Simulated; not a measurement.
Reactions of `[F][In]([SH])[Br]`.

Gas-phase electronic energies from the program, PBE0-D4/def2-TZVP geometries. CCSD(T)/CBS adds triple-zeta CCSD(T) − MP2 to the extrapolated MP2 energy (def2 sets, frozen cores). This one scheme is used for every species. def2 core potentials past Kr. For Br, Ge, In, Se outer-core shells are correlated without core-valence functions, which leaves a few kJ/mol of doubt a bond. Scalar relativity is left out up to krypton. One conformer a species, not always the lowest.

| reaction | MP2/CBS(def2) (kJ/mol) |
| --- | --- |
| `[F][In]([SH])[Br]` + `COB(O)O` → `[OH][In]([SH])[Br]` + `COB(O)F` | 7 |
| `[F][In]([SH])[Br]` + `C[CH2][GeH2][Cl]` → `C[CH2][In]([F])[SH]` + `[Cl][GeH2][Br]` | 55 |
| `[F][In]([SH])[Br]` + H₂O → `[OH][In]([F])[Br]` + H₂S | 74 |
| `[F][In]([SH])[Br]` + `[SiH3][SeH]` → `[F][InH][SH]` + `[SeH][SiH2]Br` | 25 |
| `[F][In]([SH])[Br]` + NH₃ → `[NH2][In]([F])[Br]` + H₂S | 80 |
| `[F][In]([SH])[Br]` + H–F → `[F][In]([F])[Br]` + H₂S | 59 |
| `[F][In]([SH])[Br]` + `CNC` → `C[N](C)[In]([F])[SH]` + HBr | 115 |
| `[F][In]([SH])[Br]` + CH₄ → `[CH3][In]([SH])[Br]` + H–F | 53 |
| `[F][In]([SH])[Br]` + `CBSCC` → `[CH3][In]([SH])[Br]` + `CBSCF` | 110 |
| `[F][In]([SH])[Br]` + `N[SiH2]CF` → `[NH2][In]([F])[Br]` + `FC[SiH2]S` | 65 |

Give the CCSD(T)/CBS values in the same order. (An estimate is asked.)

The calculation gave: 9, 57, 71, 28, 77, 51, 117, 59, 106, 65 kJ/mol.

Largest T1 diagnostic: 0.016, for `[F][InH][SH]`.

Wall-clock times of runs on species here (2 to 14 atoms): PBE0-D4/def2-TZVP relaxation (26 runs), 0.6 s to 4.1 min each on 2 to 4 threads, plus one NVIDIA H100 GPU for 2 of the runs; PBE0-D4/def2-TZVP vibrational analysis (22 runs), 0.8 s to 6.2 min each on 2 to 4 threads. They ran on various AMD EPYC and Arm Neoverse processors (where recorded). Some hosts and some GPUs were shared with other jobs. The program was a development build.
